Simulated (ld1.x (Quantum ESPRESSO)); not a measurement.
## Wu–Cohen PAW dataset for iridium, fully relativistic all-electron reference.

* Element: iridium
* Generator: ld1.x (Quantum ESPRESSO) 7.5
* Type: PAW
* Functional: Wu–Cohen
* Relativity: fully relativistic
* Frozen core: [Xe] 4f14
* Valence charge: 9
* Reference configuration: 5d7 6s1.5 6p0.5
* Partial waves: 6s (bound): rcut 2.70, rcutus 2.90 bohr; 6s channel at 1.35 Ry: rcut 2.70, rcutus 2.90 bohr; 6p (bound): rcut 2.65, rcutus 3.05 bohr; 6p channel at 2.8 Ry: rcut 2.65, rcutus 3.05 bohr; 5d (bound): rcut 1.55, rcutus 1.95 bohr; 5d channel at -0.3 Ry: rcut 1.55, rcutus 1.95 bohr
* Local potential: all-electron potential smoothed inside 2.55 bohr (lloc = -1)
* Core correction: Bessel-smoothed model core inside 0.95 bohr
* Augmentation charge: PSQ, inside the norm-conserving radii

Open shells are filled in proportion to 2j + 1 (rel_dist='average').

What the tests gave:

```json
{
  "Configuration tests": "test run stopped at test 1 of 7 (negative rho)",
  "Density cutoff estimated by the generator": "200 Ry"
}
```

The ghost test of this file was not conclusive.

Generation and tests took about 1.8 s on one core of a shared server CPU.
